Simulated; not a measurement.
Dispersion coefficients C6 (hartree bohr^6) between ground-configuration atoms and ions, from the Casimir-Polder integral (3/pi) of alpha_A(iw) alpha_B(iw). Method: scalar-relativistic Kohn-Sham, exchange-only LDA, spin-polarised, spherical densities, finite nucleus; open shells are filled with parallel spins first (spin-orbit coupling, left out, can overturn this in heavy ions); Fermi nuclear charge, rms radius of each element as measured or else 0.836 A^(1/3) + 0.57 fm; computed with a radial shooting solver on a logarithmic mesh with Libxc functionals. Response by self-consistent Sternheimer equations with the Hartree and adiabatic exchange-only LDA kernel, the relativistic mass of each level held fixed and spin-orbit coupling left out. For heavy and open-shell atoms this level of theory can miss by tens of per cent.

C6       No     Fr   Gd2+      I    Sm     Sb
No     1527
Fr     2817   6017
Gd2+  314.2  506.2  85.15
I     733.6   1202  181.1  406.9
Sm     2176   4269  411.3  979.0  3196
Sb    918.9   1564  211.1  484.2  1255  587.4

Static polarisabilities (bohr^3): No ([Rn] 5f14 7s2) 112.6, Fr ([Rn] 7s1) 352.1, Gd2+ ([Xe] 4f7 5d1) 15.17, I ([Kr] 4d10 5s2 5p5) 36.88, Sm ([Xe] 4f6 6s2) 195.5, Sb ([Kr] 4d10 5s2 5p3) 52.36. The combination rule 2 Ca Cb / ((alpha_b/alpha_a) Ca + (alpha_a/alpha_b) Cb) gives 458.3 for Gd2+-Fr, against 506.2 from the integral.

Time and hardware: 6 timed runs behind this took 1.1 to 1.9 s of wall time each (median 1.3 s), on one thread (processor not recorded).
